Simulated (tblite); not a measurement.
Method: GFN2-xTB as coded in tblite; computed harmonic values from a numerical Hessian at the method's own geometry, unscaled. This tight-binding method is rough: wavenumbers can miss measured ones by several per cent, in bad cases by 10 to 20. Modes of hydrogen on silicon and sulfur can be 10 to 20 % off. One conformer each. Open shells enter through the occupations alone, without spin polarisation, and single modes of such species can be off by tens of per cent. Thermal functions are those of the rigid rotor and harmonic oscillator, without mixing of conformers.

Problem. Order these by their ideal-gas entropy at 298.15 K and 1 bar, highest first (cal/(mol K)).
A. `[CH]=C=CC#CC#N` [radical]
B. `O=CO[Si@H]1S[CH]CS1` [radical]
C. `N#CC1=CSC2=C1NC=C2`
D. `Sc1cc[c]s1` [radical]

Solution. B (102.0), C (88.5), A (85.9), D (80.3).

```
             SMILES  atoms  mass (u)  symmetry number  modes under 300 cm⁻¹  ZPE (kcal/mol)  S translation (cal/(mol K))  S rotation  S vibration  S spin      S    Cp
O=CO[Si@H]1S[CH]CS1     13    164.95                1                     8            48.3                         41.2        29.8         29.6     1.4  102.0  35.8
 N#Cc1csc2cc[nH]c12     14    148.01                1                     4            58.2                         40.9        29.7         17.9     0.0   88.5  32.8
     [CH]=C=CC#CC#N      9     88.02                1                     4            31.4                         39.4        27.4         17.8     1.4   85.9  27.0
         Sc1cc[c]s1      9    114.97                1                     3            31.9                         40.2        27.5         11.3     1.4   80.3  23.6
```

Entropies and Cp are for 298.15 K and 1 bar.

Time and hardware: 4 timed runs behind this (GFN2-xTB harmonic vibrations; inputs of 9 to 14 atoms) needed 0.16 to 0.54 s of wall time each, on one thread of Arm Neoverse V1. The hosts were shared with other jobs.
